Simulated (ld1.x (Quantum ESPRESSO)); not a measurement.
## Building the PAW potential for Cs (Z = 55) (PBEsol, scalar-relativistic).

ld1.x (Quantum ESPRESSO) 7.5 was run on this input:

```
&input
   title='Cs', zed=55., rel=1, dft='PBESOL', iswitch=3,
   config='[Xe] 5d0.5 6s0.5 6p0',
   nld=3, rlderiv=4.55, eminld=-4.0, emaxld=5.0, deld=0.02
 /
 &inputp
   pseudotype=3, lpaw=.true., tm=.true., lloc=-1, rcloc=2.15,
   nlcc=.true., rcore=1.80,
   which_augfun='BG', rmatch_augfun=2.75,
   file_pseudopw='Cs.UPF', file_wfcaegen='ae.wfc', file_wfcncgen='nc.wfc', file_beta='beta', file_chi='chi', file_wfcusgen='us.wfc'
 /
6
5S  1  0   2.00   0.00  2.50  2.70  0.0
6S  2  0   0.50   0.00  2.50  2.70  0.0
5P  2  1   6.00   0.00  2.75  3.50  0.0
6P  3  1   0.00   0.00  2.75  3.50  0.0
5D  3  2   0.50   0.00  3.20  4.20  0.0
5D  3  2   0.00   0.70  3.20  4.20  0.0
 &test
   configts(1)='5s2 5p6 5d0.5 6s0.5 6p0'
 /
```

Command:

```bash
ld1.x < Cs.in > Cs.out
```

The program printed (shortened: banner, matrices, multipoles, cross overlaps and the repeated all-electron block are left out):

```
Program LD1 v.7.5
     --------------------------- All-electron run ----------------------------

     Cs
     scalar relativistic calculation

     atomic number is 55.00
     dft =PBESOL   lsd =0 sic =0 latt =0  beta=0.20 tr2=1.0E-14
     Exchange-correlation= PBESOL
                           (   1   4  10   8   0   0   0)
     mesh =1251 r(mesh) = 101.25750 a.u. xmin = -7.00 dx = 0.01250
     1 Ry =  13.60569312 eV, c = 137.03599908

     n l     nl                  e(Ry)          e(Ha)          e(eV)
     1 0     1S 1( 2.00)     -2630.0083     -1315.0042    -35783.0865
     2 0     2S 1( 2.00)      -412.5701      -206.2850     -5613.3015
     2 1     2P 1( 6.00)      -370.1470      -185.0735     -5036.1067
     3 0     3S 1( 2.00)       -85.7592       -42.8796     -1166.8140
     3 1     3P 1( 6.00)       -72.1094       -36.0547      -981.0987
     4 0     4S 1( 2.00)       -16.1754        -8.0877      -220.0775
     4 1     4P 1( 6.00)       -11.8101        -5.9051      -160.6849
     3 2     3D 1(10.00)       -52.0628       -26.0314      -708.3505
     5 0     5S 1( 2.00)        -1.9723        -0.9861       -26.8339
     5 1     5P 1( 6.00)        -0.9999        -0.5000       -13.6050
     4 2     4D 1(10.00)        -5.4580        -2.7290       -74.2595
     5 2     5D 1( 0.50)        -0.0333        -0.0167        -0.4533
     6 0     6S 1( 0.50)        -0.1558        -0.0779        -2.1202
     6 1     6P 1( 0.00)        -0.0604        -0.0302        -0.8215

     final scf error:  7.0E-15 reached in  31 iterations

     Etot =  -15567.551536 Ry,   -7783.775768 Ha, -211807.328876 eV

     Ekin =   16401.452754 Ry,    8200.726377 Ha,  223153.132940 eV
     Encl =  -37679.256410 Ry,  -18839.628205 Ha, -512652.399821 eV
     Eh   =    6087.943691 Ry,    3043.971846 Ha,   82830.693613 eV
     Exc  =    -377.691571 Ry,    -188.845785 Ha,   -5138.755607 eV

     normalization and overlap integrals

     s(1S/1S) =  1.000000  <r> =   0.0261  <r2> =    0.0009  r(max) =   0.0169
     s(2S/2S) =  1.000000  <r> =   0.1122  <r2> =    0.0148  r(max) =   0.0947
     s(2P/2P) =  1.000000  <r> =   0.0982  <r2> =    0.0118  r(max) =   0.0765
     s(3S/3S) =  1.000000  <r> =   0.2992  <r2> =    0.1023  r(max) =   0.2739
     s(3P/3P) =  1.000000  <r> =   0.2971  <r2> =    0.1024  r(max) =   0.2672
     s(4S/4S) =  1.000000  <r> =   0.6949  <r2> =    0.5451  r(max) =   0.6409
     s(4P/4P) =  1.000000  <r> =   0.7397  <r2> =    0.6226  r(max) =   0.6738
     s(3D/3D) =  1.000000  <r> =   0.2736  <r2> =    0.0885  r(max) =   0.2215
     s(5S/5S) =  1.000000  <r> =   1.7404  <r2> =    3.4169  r(max) =   1.5375
     s(5P/5P) =  1.000000  <r> =   2.0871  <r2> =    4.9766  r(max) =   1.7863
     s(4D/4D) =  1.000000  <r> =   0.8370  <r2> =    0.8160  r(max) =   0.7172
     s(5D/5D) =  1.000000  <r> =   6.5570  <r2> =   56.8129  r(max) =   3.3793
     s(6S/6S) =  1.000000  <r> =   5.7648  <r2> =   38.0616  r(max) =   4.7954
     s(6P/6P) =  1.000000  <r> =   8.3517  <r2> =   80.1556  r(max) =   6.9773

     ------------------------ End of All-electron run ------------------------

     --------------------- Generating PAW atomic setup --------------------

      Generating local potential from pseudized AE potential:
      Matching radius rcloc =   2.1500

      Local pseudo, rcloc= 2.155 Estimated cut-off energy=     5.36 Ry

      Computing core charge for nlcc:

       r > 1.81 : true rho core
       r < 1.81 : rho core = a sin(br)/r    a=   0.89  b=   1.56

      Integrated core pseudo-charge :   1.20
      Wfc-us  5S rcutus= 2.698  Estimated cut-off energy=     7.47 Ry
      Wfc-us  6S rcutus= 2.698  Estimated cut-off energy=    14.90 Ry
      Wfc-us  5P rcutus= 3.465  Estimated cut-off energy=     7.14 Ry
      Wfc-us  6P rcutus= 3.465  Estimated cut-off energy=    13.27 Ry
      Wfc-us  5D rcutus= 4.232  Estimated cut-off energy=     6.22 Ry
      Wfc-us  5D rcutus= 4.232  Estimated cut-off energy=    11.54 Ry

     Required augmentation: BG   radius:    2.750000
     Message from routine us2paw:
     WARNING: using Bloechl style augmentation functions is not a good idea, as analytical overlap are not implemented in pwscf: use BESSEL or GAUSS instead.
     Message from routine us2paw:
     WARNING: using Bloechl style augmentation functions is not a good idea, as analytical overlap are not implemented in pwscf: use BESSEL or GAUSS instead.
     Message from routine us2paw:
     WARNING: using Bloechl style augmentation functions is not a good idea, as analytical overlap are not implemented in pwscf: use BESSEL or GAUSS instead.
     Message from routine us2paw:
     WARNING: using Bloechl style augmentation functions is not a good idea, as analytical overlap are not implemented in pwscf: use BESSEL or GAUSS instead.
     [... 1 repeated lines left out ...]
     WARNING: using Bloechl style augmentation functions is not a good idea, as analytical overlap are not implemented in pwscf: use BESSEL or GAUSS instead.
     [... 1 repeated lines left out ...]
     WARNING: using Bloechl style augmentation functions is not a good idea, as analytical overlap are not implemented in pwscf: use BESSEL or GAUSS instead.
     [... 1 repeated lines left out ...]
     WARNING: using Bloechl style augmentation functions is not a good idea, as analytical overlap are not implemented in pwscf: use BESSEL or GAUSS instead.
     [... 1 repeated lines left out ...]
     WARNING: using Bloechl style augmentation functions is not a good idea, as analytical overlap are not implemented in pwscf: use BESSEL or GAUSS instead.
     [... 1 repeated lines left out ...]
     WARNING: using Bloechl style augmentation functions is not a good idea, as analytical overlap are not implemented in pwscf: use BESSEL or GAUSS instead.
     [... 1 repeated lines left out ...]
     WARNING: using Bloechl style augmentation functions is not a good idea, as analytical overlap are not implemented in pwscf: use BESSEL or GAUSS instead.
     [... 1 repeated lines left out ...]
     WARNING: using Bloechl style augmentation functions is not a good idea, as analytical overlap are not implemented in pwscf: use BESSEL or GAUSS instead.
     [... 1 repeated lines left out ...]
     WARNING: using Bloechl style augmentation functions is not a good idea, as analytical overlap are not implemented in pwscf: use BESSEL or GAUSS instead.
     [... 1 repeated lines left out ...]
     WARNING: using Bloechl style augmentation functions is not a good idea, as analytical overlap are not implemented in pwscf: use BESSEL or GAUSS instead.
     [... 1 repeated lines left out ...]
     WARNING: using Bloechl style augmentation functions is not a good idea, as analytical overlap are not implemented in pwscf: use BESSEL or GAUSS instead.
     [... 1 repeated lines left out ...]
     WARNING: using Bloechl style augmentation functions is not a good idea, as analytical overlap are not implemented in pwscf: use BESSEL or GAUSS instead.
     [... 1 repeated lines left out ...]
     WARNING: using Bloechl style augmentation functions is not a good idea, as analytical overlap are not implemented in pwscf: use BESSEL or GAUSS instead.
     [... 1 repeated lines left out ...]
     WARNING: using Bloechl style augmentation functions is not a good idea, as analytical overlap are not implemented in pwscf: use BESSEL or GAUSS instead.
     [... 1 repeated lines left out ...]
     WARNING: using Bloechl style augmentation functions is not a good idea, as analytical overlap are not implemented in pwscf: use BESSEL or GAUSS instead.
     [... 1 repeated lines left out ...]
     WARNING: using Bloechl style augmentation functions is not a good idea, as analytical overlap are not implemented in pwscf: use BESSEL or GAUSS instead.
     [... 1 repeated lines left out ...]
     WARNING: using Bloechl style augmentation functions is not a good idea, as analytical overlap are not implemented in pwscf: use BESSEL or GAUSS instead.
     [... 1 repeated lines left out ...]
     WARNING: using Bloechl style augmentation functions is not a good idea, as analytical overlap are not implemented in pwscf: use BESSEL or GAUSS instead.
     [... 1 repeated lines left out ...]
     WARNING: using Bloechl style augmentation functions is not a good idea, as analytical overlap are not implemented in pwscf: use BESSEL or GAUSS instead.
     [... 1 repeated lines left out ...]
     WARNING: using Bloechl style augmentation functions is not a good idea, as analytical overlap are not implemented in pwscf: use BESSEL or GAUSS instead.
     [... 1 repeated lines left out ...]
     WARNING: using Bloechl style augmentation functions is not a good idea, as analytical overlap are not implemented in pwscf: use BESSEL or GAUSS instead.
     [... 1 repeated lines left out ...]
     WARNING: using Bloechl style augmentation functions is not a good idea, as analytical overlap are not implemented in pwscf: use BESSEL or GAUSS instead.
     Gaussians generated with zeta:     4.000000

     Estimated PAW energy = -409.325771 Ryd

     ------------------- End of pseudopotential generation -------------------

     Computing logarithmic derivative in   4.53324
     Message from routine run_pseudo:
     Warning: convergence not achieved
     Computing logarithmic derivative in   4.53324
     Computing the partial wave expansion
     R is outside the sphere for l=    0 j= 0.00
     R is outside the sphere for l=    0 j= 0.00
     R is outside the sphere for l=    1 j= 0.00
     R is outside the sphere for l=    1 j= 0.00
     R is outside the sphere for l=    2 j= 0.00
     R is outside the sphere for l=    2 j= 0.00

     ---------------------- Testing the pseudopotential ----------------------

     Cs
     scalar relativistic calculation

     atomic number is 55.00   valence charge is  9.00
     dft = SLA  PW   PSX  PSC   lsd =0 sic =0 latt =0  beta=0.20 tr2=1.0E-14
     mesh =1251 r(mesh) = 101.25750 xmin = -7.00 dx = 0.01250

     n l     nl             e AE (Ry)        e PS (Ry)    De AE-PS (Ry)
     1 0     5S   1( 2.00)       -1.97226       -1.97225       -0.00000
     2 1     5P   1( 6.00)       -0.99995       -0.99995       -0.00000
     3 2     5D   1( 0.50)       -0.03331       -0.03331       -0.00000
     2 0     6S   1( 0.50)       -0.15583       -0.15583       -0.00000
     3 1     6P   1( 0.00)       -0.06038       -0.06038       -0.00000

     eps = 4.0E-12  iter =201

     Etot =  -15567.551536 Ry,   -7783.775768 Ha, -211807.328876 eV
     Etotps =  -409.325769 Ry,    -204.662885 Ha,   -5569.160807 eV

     Ekin =      73.606586 Ry,      36.803293 Ha,    1001.468623 eV
     Encl =    -137.487666 Ry,     -68.743833 Ha,   -1870.614988 eV
     Ehrt =      32.246893 Ry,      16.123447 Ha,     438.741331 eV
     Ecxc =    -377.691583 Ry,    -188.845791 Ha,   -5138.755773 eV
     (Ecc =      -0.767545 Ry,      -0.383772 Ha,     -10.442978 eV)

     ---------------------- End of pseudopotential test ----------------------
```

The ghost test of this file was not conclusive. Its overlap operator is not positive definite in a basis up to 400 Ry (lowest eigenvalue p -0.31, d -0.73), so the file is unfit for use: the generalised eigenproblem breaks down once the basis is large enough, and its test numbers describe a broken file.

Generation and configuration tests took about 4.6 s on one core of a shared server CPU.

Transferability test of the new file with ld1.x, input:

```
&input
   title='Cs', zed=55., rel=1, dft='PBESOL', iswitch=2,
   config='[Xe] 5d0.5 6s0.5 6p0'
 /
 &test
   file_pseudo='Cs.UPF', nconf=8,
   configts(1)='5s2 5p6 5d0.5 6s0.5 6p0',
   configts(2)='5s2 5p6 5d0 6s1 6p0',
   configts(3)='5s2 5p6 5d0 6s0 6p0',
   configts(4)='5s2 5p6 5d0 6s0.5 6p0',
   configts(5)='5s1 5p6 5d0 6s1 6p0',
   configts(6)='5s2 5p6 5d0 6s0 6p1',
   configts(7)='5s2 5p6 5d1 6s0 6p0',
   configts(8)='5s2 5p5 5d0 6s1 6p0'
 /
```

```bash
ld1.x < Cs.test.in > Cs.test.out
```

Pseudopotential blocks of its output, shortened (energy terms left out; the distinct warnings before each block abridged to one line each):

```
     ---------------------- Testing the pseudopotential ----------------------

     n l     nl             e AE (Ry)        e PS (Ry)    De AE-PS (Ry)
     1 0     5S   1( 2.00)       -1.97226       -1.97225       -0.00000
     2 1     5P   1( 6.00)       -0.99995       -0.99995       -0.00000
     3 2     5D   1( 0.50)       -0.03331       -0.03331       -0.00000
     2 0     6S   1( 0.50)       -0.15583       -0.15583       -0.00000
     3 1     6P   1( 0.00)       -0.06038       -0.06038       -0.00000

     eps = 4.8E-15  iter =168

     Etot =  -15567.551536 Ry,   -7783.775768 Ha, -211807.328876 eV
     Etotps =  -409.325769 Ry,    -204.662885 Ha,   -5569.160807 eV

     ---------------------- End of pseudopotential test ----------------------

          Warning: convergence not achieved
     ---------------------- Testing the pseudopotential ----------------------

     n l     nl             e AE (Ry)        e PS (Ry)    De AE-PS (Ry)
     1 0     5S   1( 2.00)       -1.96889       -1.96849       -0.00040
     2 1     5P   1( 6.00)       -0.99555       -0.99502       -0.00053
     3 2     5D   1( 0.00)       -0.02761       -0.02755       -0.00006
     2 0     6S   1( 1.00)       -0.15313       -0.15313        0.00000
     3 1     6P   1( 0.00)       -0.05341       -0.05345        0.00003

     eps = 4.4E-13  iter =201

     Etot =  -15567.613527 Ry,   -7783.806764 Ha, -211808.172310 eV
     Etotps =  -409.387813 Ry,    -204.693906 Ha,   -5570.004946 eV
     dEtot_ae =      -0.061991 Ry
     dEtot_ps =      -0.062043 Ry,   Delta E=       0.000052 Ry

     ---------------------- End of pseudopotential test ----------------------

          ---------------------- Testing the pseudopotential ----------------------

     n l     nl             e AE (Ry)        e PS (Ry)    De AE-PS (Ry)
     1 0     5S   1( 2.00)       -2.35063       -2.35035       -0.00028
     2 1     5P   1( 6.00)       -1.37329       -1.37300       -0.00029
     3 2     5D   1( 0.00)       -0.31799       -0.31829        0.00029
     2 0     6S   1( 0.00)       -0.40595       -0.40597        0.00002
     3 1     6P   1( 0.00)       -0.24541       -0.24579        0.00038

     eps = 9.4E-15  iter =197

     Etot =  -15567.334831 Ry,   -7783.667416 Ha, -211804.380460 eV
     Etotps =  -409.109095 Ry,    -204.554547 Ha,   -5566.212797 eV
     dEtot_ae =       0.216705 Ry
     dEtot_ps =       0.216675 Ry,   Delta E=       0.000030 Ry

     ---------------------- End of pseudopotential test ----------------------

          ---------------------- Testing the pseudopotential ----------------------

     n l     nl             e AE (Ry)        e PS (Ry)    De AE-PS (Ry)
     1 0     5S   1( 2.00)       -2.14712       -2.14675       -0.00037
     2 1     5P   1( 6.00)       -1.17247       -1.17200       -0.00047
     3 2     5D   1( 0.00)       -0.16106       -0.16105       -0.00002
     2 0     6S   1( 0.50)       -0.27669       -0.27669        0.00001
     3 1     6P   1( 0.00)       -0.15218       -0.15226        0.00008

     eps = 4.9E-15  iter =148

     Etot =  -15567.506433 Ry,   -7783.753216 Ha, -211806.715214 eV
     Etotps =  -409.280711 Ry,    -204.640355 Ha,   -5568.547755 eV
     dEtot_ae =       0.045103 Ry
     dEtot_ps =       0.045058 Ry,   Delta E=       0.000045 Ry

     ---------------------- End of pseudopotential test ----------------------
```

The test run then stopped with an error in new_paw_hamiltonian: “negative rho”.
